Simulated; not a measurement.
Results of a calculation; reference values are marked as such.
Mc I, 115 electrons, occupied as [Rn] 5f14 6d10 7s2 7p3 (a chosen configuration; the ground configuration is not known). Level of theory: Dirac Kohn-Sham, PBE, spin-unpolarised, spherical densities, finite nucleus; open shells fill j = l - 1/2 first; Fermi nuclear charge, rms radius 6.1 fm (estimated from 0.836 A^(1/3) + 0.57 fm) (a radial shooting solver on a logarithmic mesh with Libxc functionals).

Unscreened Slater integrals over Kohn-Sham orbitals (hartree). Large and small components are both included.

| integral | value |
|---|---|
| F0(7p3/2,7p3/2) | 0.23629 |
| F2(7p3/2,7p3/2) | 0.12301 |
| F0(7p3/2,7p1/2) | 0.27618 |
| G2(7p3/2,7p1/2) | 0.11296 |
| F0(7p3/2,7s1/2) | 0.28943 |
| G1(7p3/2,7s1/2) | 0.10562 |
| F0(7p3/2,6d5/2) | 0.30074 |
| F2(7p3/2,6d5/2) | 0.086840 |
| G1(7p3/2,6d5/2) | 0.033990 |
| G3(7p3/2,6d5/2) | 0.027275 |
| F0(7p1/2,7p1/2) | 0.35345 |
| F0(7p1/2,7s1/2) | 0.38618 |
| G1(7p1/2,7s1/2) | 0.25449 |
| F0(7p1/2,6d5/2) | 0.42016 |
| G3(7p1/2,6d5/2) | 0.094406 |
| F0(7s1/2,7s1/2) | 0.43172 |
| F0(7s1/2,6d5/2) | 0.48565 |
| G2(7s1/2,6d5/2) | 0.17266 |
| F0(6d5/2,6d5/2) | 0.59009 |
| F2(6d5/2,6d5/2) | 0.31464 |
| F4(6d5/2,6d5/2) | 0.21185 |

Timing: the calculation behind this needed 0.22 s of wall time on one thread (processor not recorded).
